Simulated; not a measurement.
All-electron atom: S3+ in [Ne] 3s2 3p0.75 3d0.25 (fractional occupations, a model configuration). Calculated with a radial shooting solver on a logarithmic mesh with Libxc functionals: Dirac Kohn-Sham, BLYP, spin-unpolarised, spherical densities, finite nucleus; open shells are shared between the two j in proportion to 2j + 1; Fermi nuclear charge, rms radius 3.2611 fm.

Unscreened Slater integrals over Kohn-Sham orbitals (hartree). Large and small components are both included. Empty in this configuration: 4s1/2.

F0(3d5/2,3d5/2): 0.45116
F2(3d5/2,3d5/2): 0.22292
F4(3d5/2,3d5/2): 0.14191
F0(3d5/2,3d3/2): 0.45125
F2(3d5/2,3d3/2): 0.22295
G2(3d5/2,3d3/2): 0.22291
G4(3d5/2,3d3/2): 0.14191
F0(3d5/2,3p3/2): 0.49004
F2(3d5/2,3p3/2): 0.24167
G1(3d5/2,3p3/2): 0.30350
G3(3d5/2,3p3/2): 0.18496
F0(3d5/2,3p1/2): 0.49066
G3(3d5/2,3p1/2): 0.18502
F0(3d5/2,4s1/2): 0.30750
G2(3d5/2,4s1/2): 0.054604
F0(3d3/2,3d3/2): 0.45135
F2(3d3/2,3d3/2): 0.22298
F0(3d3/2,3p3/2): 0.49017
F2(3d3/2,3p3/2): 0.24173
G1(3d3/2,3p3/2): 0.30355
G3(3d3/2,3p3/2): 0.18499
F0(3d3/2,3p1/2): 0.49079
G1(3d3/2,3p1/2): 0.30385
F0(3d3/2,4s1/2): 0.30753
G2(3d3/2,4s1/2): 0.054566
F0(3p3/2,3p3/2): 0.54211
F2(3p3/2,3p3/2): 0.27665
F0(3p3/2,3p1/2): 0.54294
G2(3p3/2,3p1/2): 0.27701
F0(3p3/2,4s1/2): 0.31888
G1(3p3/2,4s1/2): 0.033299
F0(3p1/2,3p1/2): 0.54377
F0(3p1/2,4s1/2): 0.31905
G1(3p1/2,4s1/2): 0.033200
F0(4s1/2,4s1/2): 0.25807

Run time: the run behind this took 0.12 s (wall time) on one thread of Arm Neoverse N1. The host was shared, so the time is rough.
